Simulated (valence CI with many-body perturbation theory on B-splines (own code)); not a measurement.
# Rf LV: calculated level list

Calculated by relativistic CI+MBPT: four valence electrons over a frozen Dirac-Fock core [Kr] 4d10, radial functions for each j: 7 s, 7 p, 7 d, 7 f, 4 g, 2 h, with the one-electron correlation potential Σ1, the two-electron term Σ2, the three-electron term Σ3, Breit, model QED; selected CI, second order for the rest, scaled by the run's own slope (own B-spline code, finite nucleus).

The last digits are not significant, and no measured levels were compared; by estimate large intervals hold to a few tenths of a per cent, small ones and those within an open d or f shell to about a per cent. The list stops below the first excitations out of the core. The start configuration was taken from a lighter ion of the sequence.

Levels 46 to 90 of 107, with energies above the lowest level, (4f5/2^4) J=4. "Leading %" is the weight of the configuration and term that name the level; weights of strongly mixed levels are sums over their largest components and can fall short. In the jj column 3d3/2^4 stands for four electrons in 3d with j = 3/2.

```csv
No.,Configuration,Term,J,E (cm⁻¹),Leading %,Leading jj,g
46,4f4,3H,5,582160,35,4f5/2^2 4f7/2^2 (89 %),1.100
47,4f4,5D,2,582590,49,4f5/2^2 4f7/2^2 (94 %),1.229
48,4f4,3G,4,586370,52,4f5/2^2 4f7/2^2 (96 %),0.994
49,4f4,3G,3,588540,43,4f5/2^2 4f7/2^2 (91 %),0.969
50,4f4,5D,3,590280,36,4f5/2^2 4f7/2^2 (94 %),1.163
51,4f4,1L,8,595900,53,4f5/2^2 4f7/2^2 (99 %),1.044
52,4f4,5D,0,604110,57,4f5/2^2 4f7/2^2 (95 %),
53,4f4,3K,7,607820,56,4f5/2^2 4f7/2^2 (99 %),1.060
54,4f4,3H,5,632300,43,4f5/2^2 4f7/2^2 (91 %),1.016
55,4f4,3G,3,635740,34,4f5/2^2 4f7/2^2 (93 %),1.026
56,4f4,1I,6,636890,46,4f5/2^2 4f7/2^2 (95 %),1.028
57,4f4,3G,4,644530,32,4f5/2^2 4f7/2^2 (93 %),1.038
58,4f4,3P,2,649510,35,4f5/2^2 4f7/2^2 (91 %),1.118
59,4f4,3P,1,661680,48,4f5/2^2 4f7/2^2 (92 %),1.109
60,4f4,3K,7,673060,47,4f5/2 4f7/2^3 (96 %),1.062
61,4f4,5I,8,689820,46,4f5/2 4f7/2^3 (94 %),1.089
62,4f4,3H,4,690600,35,4f5/2^2 4f7/2^2 (76 %),0.992
63,4f4,3F,2,704470,48,4f5/2^2 4f7/2^2 (73 %),1.040
64,4f4,3H,6,715460,59,4f5/2^2 4f7/2^2 (63 %),1.143
65,4f4,3L,9,730870,73,4f5/2 4f7/2^3 (100 %),1.075
66,4f4,3G,4,732080,34,4f5/2 4f7/2^3 (77 %),1.056
67,4f4,3I,5,734370,24,4f5/2 4f7/2^3 (95 %),1.100
68,4f4,3D,1,736590,56,4f5/2 4f7/2^3 (99 %),0.706
69,4f4,3F,3,739280,40,4f5/2 4f7/2^3 (98 %),1.187
70,4f4,3F,2,746230,37,4f5/2 4f7/2^3 (79 %),1.217
71,4f4,3H,6,751400,68,4f5/2 4f7/2^3 (62 %),1.111
72,4f4,1G,4,753800,31,4f5/2^2 4f7/2^2 (67 %),1.095
73,4f4,3I,7,763650,51,4f5/2 4f7/2^3 (98 %),1.058
74,4f4,3M,10,769060,56,4f5/2 4f7/2^3 (98 %),1.048
75,4f4,1G,4,778610,46,4f5/2 4f7/2^3 (93 %),1.060
76,4f4,3H,5,787540,34,4f5/2 4f7/2^3 (91 %),1.128
77,4f4,3G,3,789060,41,4f5/2 4f7/2^3 (94 %),0.934
78,4f4,3H,6,792870,28,4f5/2 4f7/2^3 (96 %),1.057
79,4f4,1D,2,794750,51,4f5/2 4f7/2^3 (84 %),0.983
80,4f4,3G,5,798120,51,4f5/2 4f7/2^3 (92 %),1.088
81,4f4,1I,6,800910,38,4f5/2 4f7/2^3 (89 %),1.077
82,4f4,1G,4,809100,32,4f5/2 4f7/2^3 (88 %),1.065
83,4f4,3F,3,815410,40,4f5/2 4f7/2^3 (96 %),1.156
84,4f4,3K,8,824490,50,4f5/2 4f7/2^3 (98 %),1.053
85,4f4,1D,2,836550,38,4f5/2^2 4f7/2^2 (65 %),1.133
86,4f4,3I,7,840670,57,4f5/2 4f7/2^3 (98 %),1.078
87,4f4,3H,4,859790,52,4f5/2 4f7/2^3 (79 %),0.986
88,4f4,3D,1,872750,48,4f5/2 4f7/2^3 (94 %),1.004
89,4f4,3F,2,872800,50,4f5/2 4f7/2^3 (90 %),1.016
90,4f4,1F,3,875020,52,4f5/2 4f7/2^3 (95 %),1.048
```

Where two levels of one J and parity lie close, their mixing, g and order are uncertain.

Timing: the calculation behind this needed 2.3 min (wall time) on one thread of Intel Xeon at 2.3 GHz. The host was shared with other jobs.
